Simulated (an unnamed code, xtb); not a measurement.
C3H7Be: which of two structures lies lower

Structure X is `[Be][CH2]CC`, a doublet and structure Y is a doublet given by its coordinates. Both are isolated molecules in the gas phase, relaxed with PBE0-D3(BJ)/def2-SVP; the shapes shown needn't be the lowest conformers.

X (Å):

```xyz
11

C     0.8569    0.3190   -0.3250
C    -0.1399    1.2185    0.4178
C     2.1942    0.1759    0.3882
Be   -1.6685    1.4465   -0.2953
H     0.4184   -0.6838   -0.4728
H     1.0313    0.7129   -1.3419
H     0.3092    2.2214    0.5742
H    -0.3040    0.8250    1.4425
H     2.0621   -0.2559    1.3936
H     2.6817    1.1562    0.5149
H     2.8884   -0.4745   -0.1675
```

Y (Å):

```xyz
11

C    -1.7761    1.7376   -2.0334
C    -0.4622    1.6538   -1.4593
C     0.1664    0.3558   -1.0509
Be   -1.8831    2.2248   -0.3372
H    -2.2471    2.6153    0.8912
H    -2.0120    2.5754   -2.7015
H    -2.3216    0.8092   -2.2476
H     0.2160    2.5063   -1.5994
H    -0.5851   -0.3806   -0.7231
H     0.8945    0.4841   -0.2362
H     0.7044   -0.1003   -1.9038
```

Close contacts (Å): C1–C2 1.44, C1–Be4 1.77, C2–C3 1.50, C2–Be4 1.90, C1–H6 1.10, C1–H7 1.10, C2–H8 1.10, C3–H9 1.10, C3–H10 1.10, C3–H11 1.11, Be4–H5 1.34.

Problem. Estimate which is lower in electronic energy at CCSD(T)/def2-SVP + ΔMP2/def2-TZVPP, and by roughly how much.

Solution. The CCSD(T)/def2-SVP + ΔMP2/def2-TZVPP calculation puts structure X lower, by 1.95 kcal/mol.

How the difference moves with the method:

```tsv
level	geometry	E(Y) − E(X) (kcal/mol)	departure from the last row (kcal/mol)	job, with rough time for the two
GFN2-xTB	GFN2-xTB	−33.77	−35.73	optimisation
HF/STO-3G	GFN2-xTB	+11.87	+9.91	single point, 0.34 s
r2SCAN-D4/def2-SVP	GFN2-xTB	+0.51	−1.44	single point, 4.1 s
PBE0-D3(BJ)/def2-SVP	PBE0-D3(BJ)/def2-SVP	−0.55	−2.51	optimisation, 48 s
HF/def2-SVP	PBE0-D3(BJ)/def2-SVP	+7.31	+5.36	part of the CCSD(T) run
MP2/def2-SVP	PBE0-D3(BJ)/def2-SVP	+7.02	+5.07	part of the CCSD(T) run
CCSD(T)/def2-SVP	PBE0-D3(BJ)/def2-SVP	+5.52	+3.57	single point
CCSD(T)/def2-SVP + ΔMP2/def2-TZVPP	PBE0-D3(BJ)/def2-SVP	+1.95		single point, 39 s
```

GFN2-xTB, PBE0-D3(BJ)/def2-SVP put the two in the other order. The largest departure from CCSD(T)/def2-SVP + ΔMP2/def2-TZVPP is that of GFN2-xTB, 35.73 kcal/mol. The last row adds to CCSD(T) the change of the MP2 difference between the two basis sets, here −3.57 kcal/mol, a large step that makes the value less sure.

With harmonic frequencies from PBE0-D3(BJ)/def2-SVP (ideal gas, rigid rotor, one conformer each, 298.15 K, 1 atm): on the last row, ΔE + ΔZPE = −1.67, ΔH = −1.43, ΔG = −1.63 kcal/mol. The zero-point term alone reverses the order. The free energy reverses the electronic order.

Open shells are spin-unrestricted. The correlated steps freeze 3 core orbitals; the last core shell of Be is correlated, in a basis made for valence electrons. Mirror images aren't counted in ΔG. Programs: unnamed code, xtb 6.7.1; the last row on 2 threads of Intel(R) Xeon(R) Platinum 8488C (Sapphire Rapids) on a shared host.
